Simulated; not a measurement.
C, charge +2, triplet (a state made from the parent by changing its charge; the spin is typed, not shown lowest); R2SCAN/6-31G run with an electronic-structure code.

Here is a job for the program.
Input:
```yaml
crystal:
  periodic: [false, false, false]
  atoms:
    - {symbol: C, position_ang: [0.00000000, 0.00000000, 0.00000000]}
basis:
  gaussian:
    orbitals: 6-31G
hamiltonian:
  xc: r2scan
total_charge: 2
magnetization: {spin_polarized: true, initial_magnetization: 2}
```

### Question
Predict the main parts of the log of this run.

### Answer

```
Functional definition: r2SCAN
35 factors; integrals over basis functions are off by at most 1.5e-4 eV
mean field evaluation 1: about -987.4035 eV, gradient 1.4e0 eV
mean field evaluation 2: about -987.4081 eV, gradient 4.4e-2 eV
mean field evaluation 4: about -987.4036 eV, gradient 3.2e-3 eV
mean field evaluation 8: about -987.4036 eV, gradient 9.2e-6 eV
mean field evaluation 16: about -987.4082 eV, gradient 1.2e-2 eV
mean field -987.40359645 eV, -36.2864128835 hartree, gradient 9.2e-6 eV, S^2 2.000003; 1 other end points of the search recorded, 0 dependent functions left out
reference -987.40360006 eV, -36.2864130159 hartree; 3, 1 occupied and 6, 8 virtual orbitals, 35 factors
Total energy: -987.40360006 eV, -36.2864130159 hartree
```
